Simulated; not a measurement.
All-electron atom: Ga III in [Ar] 3d9 4s2 (not the ground configuration).

Calculated with a radial shooting solver on a logarithmic mesh with Libxc functionals: Dirac Kohn-Sham, PBE, spin-unpolarised, spherical densities, finite nucleus; open shells fill j = l - 1/2 first; Fermi nuclear charge, rms radius 3.9973 fm.

Energy parts (eV):
| part | energy |
|---|---|
| total | -52856.429 |
| kinetic | 53909.784 |
| electron-nucleus | -126716.505 |
| Hartree | 21980.437 |
| exchange-correlation | -2030.144 |

Orbitals (lengths in bohr, moments of r in powers of bohr; <r^-3> diverges for s and p1/2):
orbital	occ.	eigenvalue (eV)	<r^2>	<r^4>	<r>	<r^-3>
1s1/2	2	-10257.16	0.003178	0.00002600	0.04860	-
2s1/2	2	-1292.786	0.05591	0.005431	0.2176	-
2p1/2	2	-1147.878	0.04356	0.003844	0.1883	-
2p3/2	4	-1120.232	0.04507	0.004087	0.1918	860.3
3s1/2	2	-177.4804	0.4836	0.3771	0.6475	-
3p1/2	2	-130.5074	0.5204	0.4697	0.6650	-
3p3/2	4	-126.8107	0.5365	0.4994	0.6752	115.9
3d3/2	4	-47.8483	0.7303	1.270	0.7574	12.80
3d5/2	5	-47.3500	0.7396	1.304	0.7622	12.46
4s1/2	2	-28.5002	4.508	31.65	1.991	-
4p1/2	0	-19.6901	6.377	65.08	2.360	-
4p3/2	0	-19.4117	6.530	68.09	2.389	8.808

The highest occupied level is 4s1/2 at -28.500 eV. Summed over all electrons, <r^2> = 20.17 bohr^2, which gives a Langevin (diamagnetic) susceptibility term of -16 x 10^-6 cm^3/mol. The electron density at the nucleus is 2.827e+04 e/bohr^3.

The calculation behind this took 0.13 s on one thread (processor not recorded).
